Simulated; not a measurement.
The numbers below are computed, except where a source is named.
Ionisation ladder of protactinium, from Pa LXVII to Pa LXXXVIII. Each ion is in the ground configuration listed by NIST, and IE = E(next ion) - E(this ion). Level of theory: scalar-relativistic Kohn-Sham, exchange-only LDA, spin-polarised, spherical densities, point nucleus; open shells are filled with parallel spins first (spin-orbit coupling, left out, can overturn this in heavy ions) (a radial shooting solver on a logarithmic mesh with Libxc functionals).

| species | configuration | E (hartree) | IE, Delta-SCF (eV) | -e(HOMO) (eV) | HOMO | <r> HOMO (bohr) | IE, NIST (eV) | kind | error (eV) |
|---|---|---|---|---|---|---|---|---|---|
| Pa LXVII | [Ar] 3d7 | -22878.0695 | 7756.4 | 7676.8 | 3d down | 0.133 | 7690 | theory | +66.4 |
| Pa LXVIII | [Ar] 3d6 | -22593.0260 | 7925.4 | 7845.6 | 3d down | 0.132 | 7870 | theory | +55.4 |
| Pa LXIX | [Ar] 3d5 | -22301.7739 | 8143.0 | 8060.5 | 3d up | 0.131 | 8040 | theory | +103.0 |
| Pa LXX | [Ar] 3d4 | -22002.5226 | 8318.1 | 8235.0 | 3d up | 0.131 | 8410 | theory | -91.9 |
| Pa LXXI | [Ar] 3d3 | -21696.8393 | 8494.0 | 8410.5 | 3d up | 0.130 | 8590 | theory | -96.0 |
| Pa LXXII | [Ar] 3d2 | -21384.6919 | 8670.6 | 8586.8 | 3d up | 0.129 | 8780 | theory | -109.4 |
| Pa LXXIII | [Ar] 3d1 | -21066.0546 | 8847.6 | 8763.7 | 3d up | 0.128 | 8960 | theory | -112.4 |
| Pa LXXIV | [Ar] | -20740.9116 | 9723.2 | 9651.5 | 3p | 0.143 | 9460 | theory | +263.2 |
| Pa LXXV | [Ne] 3s2 3p5 | -20383.5903 | 9879.9 | 9808.5 | 3p down | 0.143 | 9620 | theory | +259.9 |
| Pa LXXVI | [Ne] 3s2 3p4 | -20020.5097 | 10034.1 | 9964.0 | 3p down | 0.142 | 9790 | theory | +244.1 |
| Pa LXXVII | [Ne] 3s2 3p3 | -19651.7634 | 10235.7 | 10161.4 | 3p up | 0.142 | 9950 | theory | +285.7 |
| Pa LXXVIII | [Ne] 3s2 3p2 | -19275.6090 | 10395.5 | 10321.5 | 3p up | 0.141 | 11100 | theory | -704.5 |
| Pa LXXIX | [Ne] 3s2 3p1 | -18893.5830 | 10552.7 | 10480.0 | 3p up | 0.140 | 11290 | theory | -737.3 |
| Pa LXXX | [Ne] 3s2 | -18505.7793 | 11701.8 | 11634.9 | 3s | 0.139 | 11660 | theory | +41.8 |
| Pa LXXXI | [Ne] 3s1 | -18075.7462 | 11878.4 | 11810.5 | 3s up | 0.139 | 11840 | theory | +38.4 |
| Pa LXXXII | [Ne] | -17639.2227 | 25636 | 25438 | 2p | 0.0532 | 24660 | theory | +976.3 |
| Pa LXXXIII | [He] 2s2 2p5 | -16697.1076 | 26060 | 25863 | 2p down | 0.0529 | 25080 | theory | +980.1 |
| Pa LXXXIV | [He] 2s2 2p4 | -15739.4178 | 26475 | 26283 | 2p down | 0.0527 | 25540 | theory | +935.3 |
| Pa LXXXV | [He] 2s2 2p3 | -14766.4692 | 27038 | 26831 | 2p up | 0.0523 | 25970 | theory | +1068.1 |
| Pa LXXXVI | [He] 2s2 2p2 | -13772.8375 | 27473 | 27267 | 2p up | 0.0521 | 30230 | theory | -2757.5 |
| Pa LXXXVII | [He] 2s2 2p1 | -12763.2405 | 27898 | 27698 | 2p up | 0.0518 | 30800 | theory | -2901.8 |
| Pa LXXXVIII | [He] 2s2 | -11738.0002 | 31619 | 31456 | 2s | 0.0562 | 31520 | theory | +98.9 |

Reference values: NIST Atomic Spectra Database (exp. = measured, semi-emp. = semi-empirical, theory = theoretical value adopted there). The ionisation energy per charge of the ion left behind rises most, in proportion, at Pa LXXXII ([Ne]), from 146.65 to 312.64 eV. Open shells are spherical and high-spin; term and fine-structure splittings are not resolved. Spin-orbit splitting is averaged out at the scalar-relativistic level. Nuclear size, the Breit interaction and QED, all absent here, shift the 1s and 2s values of heavy ions.

Time and hardware: 23 timed runs behind this took 0.04 to 0.16 s of wall time each (median 0.12 s), on one thread (processor not recorded).
